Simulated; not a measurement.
A set of 12 reactions (ligand exchange), with CCSD(T)/CBS values in kJ/mol:

```
                                                                     reaction      ΔE
             `[SiH3]BB1CC1` + `C[NH][GeH3]` → `C[N]([SiH3])[GeH3]` + `BB1CC1`   -55.8
                              `N[SiH2]B(F)F` + `CCO` → `CCOB(F)F` + `N[SiH3]`  -159.5
                                             `FCCBS` + CH₃OH → `COBS` + `CCF`  -125.4
                 `CCO[SiH2]OC` + `[NH2][GeH3]` → `CO[SiH2][NH][GeH3]` + `CCO`    36.7
`N[SiH2]C(N)[SiH3]` + `O[SiH](F)[SeH]` → `F[SiH]([SeH])O[SiH3]` + `NC[SiH2]N`  -108.1
              `[AlH2][S][SiH3]` + `C[AsH]C` → `C[As](C)[SiH3]` + `[AlH2][SH]`    33.0
                   `CO[SiH](F)[SiH3]` + `OC=S` → `F[SiH]([SiH3])OC=S` + CH₃OH    17.1
                    `CC(=N)[SiH3]` + `NC(O)(O)F` → `OC(O)(F)N[SiH3]` + `CC=N`   -53.7
   `Cl[SiH](Cl)[O][GeH3]` + `O[SiH2]O` → `O[SiH2]O[SiH](Cl)Cl` + `[OH][GeH3]`     6.7
  `O[SiH](F)[SiH2][SiH3]` + `O[SiH2]F` → `O[SiH](F)O[SiH2]F` + `[SiH3][SiH3]`  -144.5
                                  `F[SiH2][SeH]` + PH₃ → `P[SiH2][SeH]` + H–F   109.5
       `[OH][GeH]([F])[SiH3]` + `C=C(F)S` → `C=C(F)S[SiH3]` + `[OH][GeH2][F]`   -46.0
```

Gas-phase electronic energies from the program, PBE0-D4/def2-TZVP geometries. CCSD(T)/CBS adds triple-zeta CCSD(T) − MP2 to the extrapolated MP2 energy (def2 sets, frozen cores). This one scheme is used for every species. Functionals use def2-TZVPP. B3LYP here is the variant with VWN-RPA as its local correlation; programs differ in this. For As, Ge, Se outer-core shells are correlated without core-valence functions, which leaves a few kJ/mol of doubt a bond. Scalar relativity is left out up to krypton. Each species was taken in one conformer, which may not be the lowest.

(1) Give the mean, mean absolute and largest difference (level minus CCSD(T)/CBS, kJ/mol) for: PBE-D4, PBE0-D4, B3LYP-D4, ωB97X-V, B2PLYP, r2SCAN, B3LYP, HF/def2-TZVPP, MP2/def2-TZVPP, HF/def2-QZVPP, MP2/def2-QZVPP, HF/CBS(def2), MP2/CBS(def2), CCSD/CBS(def2). (Best estimate.)

The largest T1 diagnostic in the set is 0.018, for `OC=S` (customary mark 0.02).

CCSD(T)/CBS is a level of theory with its own doubt, and the functionals carry their triple-zeta basis error, so these figures describe this set and don't rank the functionals.

## Answers

(1) Computed: 
```
         level  mean  mean absolute  largest
        PBE-D4   7.5           11.4     30.1
       PBE0-D4   3.9            6.9     17.9
      B3LYP-D4   0.5            2.7      6.0
       ωB97X-V   1.6            2.1      6.9
        B2PLYP   0.3            3.6     13.0
        r2SCAN   2.9            3.9     12.1
         B3LYP   2.5            4.7     16.5
 HF/def2-TZVPP  -6.0           15.1     32.2
MP2/def2-TZVPP  -2.6            3.3     -8.7
 HF/def2-QZVPP  -6.6           16.2    -34.6
MP2/def2-QZVPP  -2.7            3.3     -9.3
  HF/CBS(def2)  -6.6           16.3    -34.9
 MP2/CBS(def2)  -2.4            3.0     -8.9
CCSD/CBS(def2)  -0.8            2.2     -4.9
```

Wall times of runs on species here (2 to 16 atoms): PBE-D4/def2-TZVPP single point (46 runs), 0.2 to 18 s each on 2 to 4 threads, plus one NVIDIA H100 GPU for 4 of the runs; B3LYP-D4/def2-TZVPP single point (46 runs), 0.25 to 22 s each on 2 to 4 threads, plus one NVIDIA H100 GPU for 4 of the runs; wB97X-V/def2-TZVPP single point (46 runs), 0.4 to 31 s each on 2 to 4 threads, plus one NVIDIA H100 GPU for 4 of the runs; PBE0-D4/def2-TZVP relaxation (46 runs), 0.76 s to 4.7 min each on 2 to 4 threads, plus one NVIDIA H100 GPU for 4 of the runs; CCSD(T)/def2-QZVPP single point (8 runs), 0.75 to 87 s each on 2 to 4 threads, plus one NVIDIA H100 GPU for one of the runs; PBE0-D4/def2-TZVP vibrational analysis (38 runs), 1.2 s to 9.5 min each on 2 to 4 threads, plus one NVIDIA H100 GPU for one of the runs. They ran on various AMD EPYC, Arm Neoverse and Intel Xeon processors (where recorded). Some hosts and some GPUs were shared, and the program was a development build.
